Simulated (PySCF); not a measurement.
Method: TPSSh-D3(BJ)/def2-TZVP // B3LYP-D3(BJ)/def2-TZVP in PySCF. All species are isolated molecules in the gas phase. One relaxed conformer stands for a flexible species; it need not be the lowest. Delta-SCF ions had no search for a lower state. Excitations are Tamm–Dancoff values on a coarser integration grid. The basis has no diffuse functions, so Rydberg states are missing or too high.

Reference species (SMILES): `[SiH2]=[Si]1CO1` (neutral, multiplicity 1).

```yaml
vertical ionisation energy (Delta-SCF): 8.38 eV
brightest of the four lowest singlets (TDA): 4.13 eV
LUMO: -2.91 eV
T1 excitation (TDA): 1.68 eV
```

Changed species: `O=C[SiH]=[SiH2]` (O–C–Si–Si torsion 21°).

Question: Give the shifts of the vertical ionisation energy (Delta-SCF), brightest of the four lowest singlets (TDA), LUMO and T1 excitation (TDA).

Answer: the vertical ionisation energy (Delta-SCF) falls by 0.24 eV, to 8.14 eV; the brightest of the four lowest singlets (TDA) falls by 0.47 eV, to 3.66 eV; the LUMO drops by 0.24 eV, to -3.15 eV; the T1 excitation (TDA) falls by 0.25 eV, to 1.43 eV.
